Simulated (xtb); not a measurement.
C8H14Pt, charge -1, doublet, at the geometry of the source list (GFN-xTB shapes and energies of metal compounds can be far from the true ones) (the multiplicity is a formal guess). Base run: GFN2-xTB (xtb).

Geometry (Å):
```xyz
23

Pt     0.1618     0.0510     0.0155
C     -1.3916    -1.6286     0.3865
C     -1.3730    -1.3408    -1.0058
C     -1.8413    -0.0187    -1.1792
C     -2.1010     0.5304     0.0982
C     -1.8434    -0.4787     1.0644
H     -1.2301    -2.5998     0.8294
H     -1.2152    -2.0633    -1.7931
H     -2.0593     0.4569    -2.1236
H     -2.5946     1.4721     0.2869
H     -2.0770    -0.4196     2.1171
C      0.9675     1.2153     1.5158
H      0.8560     0.6630     2.4540
H      0.3761     2.1348     1.5718
H      2.0159     1.4872     1.3982
C      1.1464     1.2646    -1.3280
H      0.6106     2.2194    -1.3641
H      1.0781     0.7794    -2.3075
H      2.1956     1.4666    -1.1147
C      1.8621    -1.1147     0.1071
H      1.8755    -1.7468    -0.7849
H      1.7731    -1.7513     0.9920
H      2.8077    -0.5785     0.1640
```
Charge -1, spin multiplicity 2.
All else is at xtb's defaults.
Base energy -28.89288 Eh.

The base run was repeated with changes; each row names its change, and settings that it needs were set with it.

| change | ΔE vs base (kcal/mol) | G_solv (kcal/mol) | SCF cycles |
|---|---|---|---|
| base | 0.000 | - | 15 |
| etemp = 3000 | -7.48 | - | 12 |
| alpb = thf | -45.56 | -45.83 | 15 |
| etemp = 10000 | -50.32 | - | 12 |
| acc = 0.0001 | 0.000 | - | 24 |
| acc = 1000 | 0.008 | - | 10 |
| file = coord | 0.000 | - | 15 |
| alpb = chcl3 | -51.62 | -54.09 | 15 |
| acc = 30 | 0.000 | - | 12 |

ALPB and GBSA are two models with their own fitted parameters for each solvent, which aren't always the measured dielectric constant.
